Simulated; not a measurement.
Species: Cm+. Configuration: [Rn] 5f6 6d1 7s2 (not the ground configuration). Calculated with a radial shooting solver on a logarithmic mesh with Libxc functionals: Dirac Kohn-Sham, PBE, spin-unpolarised, spherical densities, point nucleus; open shells are shared between the two j in proportion to 2j + 1.

Normalised radial functions P(r) = r R(r) (large component), r in bohr:

```
   r/bohr * 5f5/2, o 5f7/2 (the largest magnitude, 0.983, reaches the edge; | marks zero, & curves that meet)
0.0009876                             &
 0.001349                             &
 0.001843                             &
 0.002538                             &
 0.003468                             &
 0.004775                             &
 0.006524                             &
 0.008913                             &
  0.01227                             &
  0.01677                             &
  0.02291                             &
  0.03155                             &
   0.0431                             |&
  0.05888                             | &
  0.08108                             |   &
   0.1108                             |      &
   0.1525                             |          o*
   0.2084                             |             &
   0.2847                             |          &
   0.3921                             |&
   0.5357               *o            |
   0.7318    &                        |
    1.008  &                          |
    1.377        &                    |
    1.881                o*           |
     2.59                       &     |
    3.539                           & |
    4.873                            o*
    6.657                             &
    9.095                             &
```

5f5/2: eigenvalue -19.249 eV, 1 radial node at r = 0.397 bohr, <r> = 1.16 bohr, 90 % of the charge inside 1.83 bohr. 5f7/2: eigenvalue -17.753 eV, 1 radial node at r = 0.404 bohr, <r> = 1.19 bohr, 90 % of the charge inside 1.88 bohr.

Timing: the calculation behind this took 0.23 s (wall time) on one thread (processor not recorded).
